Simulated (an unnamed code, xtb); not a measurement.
Pulling on the C2–H3 bond in CH4BeSe (SMILES [CH3][Be][SeH]) (multiplicity 1 held, fragments rigid). Energies count from the point at 1.094 Å.
Geometry at that point (charge 0, multiplicity 1):
```xyz
7

Be     0.84087    -0.76089    -0.21395
C      2.06337    -1.85751    -0.53819
H      1.68771    -2.88279    -0.61050
H      2.83970    -1.84921     0.23294
H      2.55737    -1.63238    -1.48948
Se    -0.64195     0.60718     0.13442
H     -1.00236    -0.09095     1.38168
```

Restricted levels (R-, RO-) in cc, def2 and unpolarised 6-31G sets keep to the state of the molecule at rest. Unrestricted levels (U-) break spin symmetry where that is lower. Levels need not reach the same state.

Frozen-core correlation. Filled d and f shells under p-block atoms count as core.

Codes used: unnamed code (Gaussian orbitals); xtb for the GFN methods. Values without a source in brackets are computed. The GFN methods have no spin term and hold the electronic entropy of 300 K.

One of these levels gives 5.338 eV for the energy at R = 3.502 Å. Which one is it?
A. R-CCSD(T)/cc-pVDZ
B. U-HF/cc-pVDZ
C. GFN2-xTB
D. U-SCS-MP2/cc-pVDZ

C, GFN2-xTB. The others give 3.717 (U-HF/cc-pVDZ), 4.703 (U-SCS-MP2/cc-pVDZ), 4.182 (R-CCSD(T)/cc-pVDZ). The last value is too low: this far out, CCSD(T) on a closed-shell reference breaks down as the triples correction overshoots, so it shows a failure of the method and not the bond's true energy.

Doubts at one or more of the structures used: a spin-contaminated determinant (U-HF/cc-pVDZ, U-SCS-MP2/cc-pVDZ); other coupled-cluster roots lie near (R-CCSD(T)/cc-pVDZ); T1 above 0.05 (R-CCSD(T)/cc-pVDZ); a restricted determinant that unrestricted orbitals would lower (R-CCSD(T)/cc-pVDZ).

The unnamed code is a quantum-chemistry and plane-wave program.
